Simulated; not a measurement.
Reactions of C2H6GeO, SMILES `[GeH3][CH]1CO1`.

Computed with an electronic-structure code on PBE0-D4/def2-TZVP structures; ΔE is electronic, products minus reactants. CCSD(T)/CBS is the MP2 limit (def2-TZVPP, def2-QZVPP) plus CCSD(T) − MP2 in def2-TZVPP, frozen cores. This one scheme is used for every species. Functionals use def2-TZVPP. For Br, Ge, Se outer-core shells are correlated without core-valence functions, which leaves a few kJ/mol of doubt a bond. Scalar relativity is left out up to krypton. One conformer a species, not always the lowest.

```csv
reaction,CCSD/CBS(def2) (kJ/mol),r2SCAN-D4 (kJ/mol),ωB97M-V (kJ/mol),CCSD(T)/CBS(def2) (kJ/mol)
`[GeH3][CH]1CO1` + H–F → `FC1CO1` + GeH₄,36,16,20,39
`[GeH3][CH]1CO1` + `C=C=C` → `C=C=[CH][GeH3]` + `C1CO1`,-19,-20,-19,-19
`[GeH3][CH]1CO1` + `OBF` → `FB[O][GeH3]` + `C1CO1`,-46,-46,-46,-43
`[GeH3][CH]1CO1` + `NC[Se][SiH3]` → `[SiH3][Se][GeH3]` + `NCC1CO1`,-104,-103,-101,-101
`[GeH3][CH]1CO1` + HBr → `[GeH3][Br]` + `C1CO1`,-100,-102,-102,-97
`[GeH3][CH]1CO1` + `N=CBO` → `OB/C=[N]/[GeH3]` + `C1CO1`,-6,-7,-4,-4
`[GeH3][CH]1CO1` + `OC#C[SiH3]` → `[SiH3]C#C[O][GeH3]` + `C1CO1`,-62,-65,-63,-61
`[GeH3][CH]1CO1` + `BS` → `B[S][GeH3]` + `C1CO1`,-60,-63,-60,-59
```

Largest T1 diagnostic: 0.015, for `BS`.

Wall times of runs on species here (2 to 12 atoms): PBE0-D4/def2-TZVPP single point (20 runs), 0.15 to 4.1 s each; CCSD(T)/def2-TZVPP single point (20 runs), 0.25 s to 4.9 min each. They ran on 2 to 4 threads of various AMD EPYC, Arm Neoverse and Intel Xeon processors (where recorded). Some hosts were shared, so the times are rough. The program was a development build.
